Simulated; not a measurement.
Species: CH$_{4}$B$_{2}$O, SMILES `B/C=B\O` (charge 0, multiplicity 1), formula CH$_{4}$B$_{2}$O.

How many basis functions does frozen-core CCSD(T)/cc-pVTZ // B3LYP-D3(BJ)/def2-TZVP run with an electronic-structure code use, how many core orbitals are frozen, and how many electrons are correlated?

176 basis functions and 4 frozen orbitals, which leaves 20 correlated electrons. Core time is of the order of minutes.
